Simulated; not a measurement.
Results of a calculation; reference values are marked as such.
Initial-state core-level shifts of the astatine ion At+ when its valence configuration changes from [Hg] 6p4. Code: a radial shooting solver on a logarithmic mesh with Libxc functionals. Model: scalar-relativistic Kohn-Sham, PBEsol, spin-polarised, spherical densities, finite nucleus; open shells are filled with parallel spins first (spin-orbit coupling, left out, can overturn this in heavy ions); Fermi nuclear charge, rms radius 5.5391 fm. Shifts are changes of the shell-averaged eigenvalues in eV (positive: less bound); the change of the density at the nucleus, which sets a Mossbauer isomer shift, is in e/bohr^3, on a base of 3.802e+06.

valence                          2p       4s       4p       5p  density at nucleus
[Xe] 4f14 5d10 6s1 6p5       -1.776   -1.800   -1.797   -1.736              -478.7
[Xe] 4f14 5d10 6s0.5 6p5.5   -2.680   -2.712   -2.709   -2.611              -722.8
[Xe] 4f14 5d8 6s2 6p6       -14.656  -13.921  -13.878  -11.565              +229.0
[Xe] 4f14 5d9 6s2 6p5        -7.298   -6.955   -6.935   -5.838              +112.7
[Xe] 4f14 5d9.5 6s1.5 6p5    -4.521   -4.366   -4.355   -3.786              -189.0
[Xe] 4f13 5d10 6s2 6p5      -24.837  -23.372  -22.485   -9.616              +397.5
[Xe] 4f13.5 5d9.5 6s2 6p5   -16.014  -15.140  -14.691   -7.734              +254.3
[Xe] 4f13.5 5d10 6s2 6p4.5  -12.322  -11.632  -11.193   -4.802              +196.8

Run times: 9 timed runs behind this took 0.3 to 0.32 s of wall time each (median 0.3 s), on one thread (processor not recorded).
